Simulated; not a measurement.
Saddle point of C2H9AlOS, singlet (C₂H₇AlO ([CH3][Al]([CH3])[OH]) + H₂S → CH₅AlOS ([CH3][Al]([OH])[SH]) + CH₄; bonds formed: C2–H5; dative contacts that become bonds: Al1–S6; bonds broken: Al1–C2, H5–S6), PBE0-D4/def2-TZVP structure:

| atom | x (Å) | y (Å) | z (Å) |
| --- | --- | --- | --- |
| Al1 | -0.4543 | -0.0284 | -0.0728 |
| C2 | 1.1352 | 1.0680 | 0.6751 |
| C3 | -0.1451 | -0.6968 | -1.8741 |
| O4 | -1.8763 | 0.7444 | 0.4785 |
| H5 | 0.7814 | -0.3427 | 1.2717 |
| S6 | 0.1310 | -1.7544 | 1.5406 |
| H7 | 1.2856 | 1.3840 | 1.7106 |
| H8 | 2.1041 | 0.8508 | 0.2228 |
| H9 | 0.7265 | 1.9584 | 0.1706 |
| H10 | 0.8005 | -1.2424 | -1.9452 |
| H11 | -0.1082 | 0.1195 | -2.6023 |
| H12 | -0.9393 | -1.3801 | -2.1893 |
| H13 | -2.7500 | 0.5234 | 0.1638 |
| H14 | -0.6910 | -1.2036 | 2.4500 |

Energies are electronic, without zero-point energy. Barriers and step energies count from the start structure reached by relaxing down the imaginary mode; all methods use the PBE0-D4 structures, on which another method's saddle can fall below an end. Computed with an electronic-structure code (basis: def2-TZVPP, with def2-QZVPP for the basis limit); correlated methods freeze the cores. B3LYP uses VWN-RPA correlation. Extrapolation: Hartree–Fock as exp(−7.88 √X), correlation as X^−2.97.

```csv
method,barrier (kcal/mol),step energy (kcal/mol)
SPW92,6.64,-18.49
PBE-D4,11.03,-20.98
BLYP-D4,14.84,-21.78
r2SCAN-D4,12.22,-22.00
B97M-V,15.63,-23.41
PBE0-D4,14.01,-21.35
B3LYP-D4,16.97,-22.08
r2SCAN0-D4,14.75,-22.11
BHLYP-D4,20.93,-22.62
CAM-B3LYP-D4,18.64,-21.73
wB97X-V,?,-21.51
wB97M-V,18.51,-21.29
B2PLYP,?,-22.75
PBE-QIDH,16.56,-21.86
RPA on PBE,19.66,-20.62
HF,29.98,-25.82
MP2,?,-22.19
CCSD,21.24,-21.94
CCSD(T),19.10,-21.58
```

Q: Fill in the withheld barriers. (To be estimated.)

A: Computed: wB97X-V 18.86; B2PLYP 17.94; MP2 16.98 kcal/mol. Each is the energy of the saddle less that of the start structure, by the same method.

For comparison, the barrier by CCSD(T) at an estimated basis limit (MP2 extrapolated from triple and quadruple zeta, plus CCSD(T) − MP2 in triple zeta) is 18.33 kcal/mol.

T1 diagnostic: at most 0.011.

Exchanges of this kind with a chalcogen hydride build sulfide and selenide films.

Labels in which every atom is bracketed show which atoms are joined, not bond orders.

For scale, one of the runs: CCSD(T)/def2-TZVPP, 303 basis functions, launched by `dft run in.yaml --threads 8 --pin off --events-out ev --progress --plain --max-ram 19148MiB`. Time: 2.6 min of wall clock on 8 CPU threads of an Arm Neoverse V2; the host was shared. Peak host memory: 10 GiB.
